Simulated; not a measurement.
Calculated with an electronic-structure code (gas phase, PBE0-D4/def2-TZVP geometries, no zero-point term in ΔE). CCSD(T)/CBS is the MP2 limit (def2-TZVPP, def2-QZVPP) plus CCSD(T) − MP2 in def2-TZVPP, frozen cores. For Ge outer-core shells are correlated without core-valence functions, which leaves a few kJ/mol of doubt a bond. Scalar relativity is left out up to krypton. Each species was taken in one conformer, which may not be the lowest. Close contacts that the SMILES don't draw, and that count in the energies: S···B 2.11 Å in `BCS[SiH](F)Cl`.

`BCS[SiH](F)Cl` + `C[SiH2][GeH2][F]` → `C[SiH2][SiH](F)Cl` + `BC[S][GeH2][F]`  (redistribution)

```
            species  CCSD(T)/CBS(def2) energy (Eh)
    `BCS[SiH](F)Cl`                    -1312.41493
 `C[SiH2][GeH2][F]`                    -2507.28809
`C[SiH2][SiH](F)Cl`                    -1179.51657
   `BC[S][GeH2][F]`                    -2640.16609
```

Problem. Work out ΔE.

Solution. ΔE = (-1179.51657) + (-2640.16609) − (-1312.41493) − (-2507.28809) = 0.02036 Eh = +0.55 eV.

Largest T1 diagnostic among the species: 0.012.

From PBE to PBE0 (25 % exact exchange), in def2-TZVPP and without D4, ΔE moves by −0.04 eV. In def2-TZVPP, CCSD(T) changes the Hartree–Fock value by +0.49 eV (the triples alone add +0.09 eV) and MP2 changes it by +0.59 eV. The D4 term adds +0.08 eV with B3LYP and +0.04 eV with PBE0; it sums over pairs of atoms, weighted by their polarisabilities, and B3LYP, whose exchange is more repulsive, gets the larger term.

B3LYP here is the variant with VWN-RPA as its local correlation; programs differ in this.

Wall times of runs on species here (11 atoms): PBE0-D4/def2-TZVPP single point (4 runs), 2.8 to 6 s each; MP2/def2-QZVPP single point (4 runs), 20 to 35 s each; PBE0-D4/def2-TZVP relaxation (4 runs), 34 to 78 s each; PBE0-D4/def2-TZVP vibrational analysis (2 runs), 2.4 to 4.2 min each; CCSD(T)/def2-TZVPP single point (4 runs), 2.6 to 6.4 min each. They ran on 4 threads of Arm Neoverse V1 or Arm Neoverse V2 (where recorded). Some hosts were shared with other jobs. The program was a development build.
